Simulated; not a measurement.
Q: U2+, 90 electrons, occupied as [Rn] 5f2.5 7p1.5 (fractional occupations, a model configuration). Method: Dirac Kohn-Sham, BLYP, spin-unpolarised, spherical densities, finite nucleus; open shells fill j = l - 1/2 first; Fermi nuclear charge, rms radius 5.8571 fm; computed with a radial shooting solver on a logarithmic mesh with Libxc functionals.

Spin-orbit splittings of the eigenvalues, e(l+1/2) - e(l-1/2), with zeta = 2 splitting/(2l+1) and mean radii in bohr:

| shell | occ. | splitting (eV) | zeta (eV) | <r> j=l-1/2 | <r> j=l+1/2 |
|---|---|---|---|---|---|
| 2p | 6 | 3828 | 2552 | 0.04576 | 0.05599 |
| 3p | 6 | 881.8 | 587.9 | 0.1382 | 0.1566 |
| 3d | 10 | 179.0 | 71.59 | 0.1351 | 0.1405 |
| 4p | 6 | 229.9 | 153.3 | 0.3183 | 0.3549 |
| 4d | 10 | 42.30 | 16.92 | 0.3517 | 0.3626 |
| 4f | 14 | 11.02 | 3.148 | 0.3521 | 0.3575 |
| 5p | 6 | 54.45 | 36.30 | 0.6946 | 0.7737 |
| 5d | 10 | 8.087 | 3.235 | 0.8672 | 0.8952 |
| 5f | 2.5 | 0.9030 | 0.2580 | 1.380 | 1.414 |
| 6p | 6 | ? | ? | 1.622 | 1.838 |
| 7p | 1.5 | 1.521 | 1.014 | 3.936 | 4.356 |

Estimate the 6p splitting.

A: 9.358 eV (zeta = 6.238 eV).

Time and hardware: the calculation behind this took 0.18 s of wall time on one thread (processor not recorded).
